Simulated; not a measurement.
Ra+, 87 electrons, occupied as [Hg] 6p5 7s1 6d1 (not the ground configuration). Method: scalar-relativistic Kohn-Sham, PBEsol, spin-polarised, spherical densities, finite nucleus; open shells are filled with parallel spins first (spin-orbit coupling, left out, can overturn this in heavy ions); Fermi nuclear charge, rms radius 5.7211 fm; computed with a radial shooting solver on a logarithmic mesh with Libxc functionals.

X-ray form factor f0, the Fourier transform of the density (f0(0) = 87):

| sin(theta)/lambda (1/angstrom) | f0 (electrons) |
|---|---|
| 0.05 | 85.556 |
| 0.1 | 82.052 |
| 0.15 | 77.836 |
| 0.2 | 73.598 |
| 0.25 | 69.541 |
| 0.3 | 65.730 |
| 0.4 | 58.914 |
| 0.5 | 53.027 |
| 0.6 | 47.892 |
| 0.8 | 39.597 |
| 1 | 33.348 |
| 1.25 | 27.255 |
| 1.5 | 22.497 |
| 2 | 16.530 |

Cost: the calculation behind this took 0.33 s (wall time) on one thread (processor not recorded).
